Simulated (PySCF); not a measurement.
Here is a job for PySCF.
```python
from pyscf import gto, scf, dft

mol = gto.Mole()
mol.atom = '''
    C    -2.09736240   -0.38651025   -0.00926367
    Si   -0.10380589   -0.11289074   -0.04912687
    Cl    0.59270284   -1.28048048   -1.23955636
    Cl   -0.08594105    1.84776695   -0.42994182
    Cl    0.59107078   -0.47789103    1.89975666
    H    -2.17520958   -1.35714446    0.31909793
    H    -2.46352371    0.04055587    0.84235031
    H    -2.33737692   -0.13908258   -0.96783612
'''
mol.basis = '6-31g'
mol.charge = 1
mol.spin = 1
mol.verbose = 4
mol.build()

mf = dft.UKS(mol)
mf.xc = 'b3lyp'
mf.kernel()
g = mf.nuc_grad_method()
grad = g.kernel()
```

Q: What total energy does B3LYP/6-31G, gradient in PySCF give?

A: -1709.5487 Eh

Q: Give the <S^2> at the level B3LYP/6-31G, gradient.

A: 0.754

Q: Estimate the number of basis functions that B3LYP/6-31G, gradient returns for this input.

A: 67

Q: What is the computed HOMO energy (B3LYP/6-31G, gradient)?

A: -14.64 eV

These values belong to the state on which the SCF converged, which isn't shown to be the lowest.
